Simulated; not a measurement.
`F[SiH2]C[SiH2]F` + `BC` → `C[SiH2]F` + `BC[SiH2]F`  (redistribution)

Calculated with an electronic-structure code (gas phase, PBE0-D4/def2-TZVP geometries, no zero-point term in ΔE). CBS: MP2 limit from def2 TZ/QZ plus the TZ coupled-cluster correction, frozen cores. This one scheme is used for every species. Functionals use def2-TZVPP. One conformer a species, not always the lowest.

| species | ωB97X-V energy (Eh) |
| --- | --- |
| `F[SiH2]C[SiH2]F` | -820.48458 |
| `BC` | -65.94345 |
| `C[SiH2]F` | -430.49922 |
| `BC[SiH2]F` | -455.93247 |

Question: Work out ΔE.

Answer: ΔE = (-430.49922) + (-455.93247) − (-820.48458) − (-65.94345) = -0.00366 Eh = -9.6 kJ/mol. CCSD(T)/CBS gives -10.0 kJ/mol.

Largest T1 diagnostic among the species: 0.011.

Leaving LDA and LC-ωPBE aside and taking each functional with its dispersion term where it has one, the values, not all of them listed here, spread over 3.3 kJ/mol, from revPBE-D4 to BHLYP-D4.

Wall-clock times of runs on species here: PBE0-D4/def2-TZVP vibrational analysis (4 runs), 38 s to 1.7 min each. They ran on 2 to 4 threads of various AMD EPYC and Arm Neoverse processors (where recorded). Some shared hosts; development build.
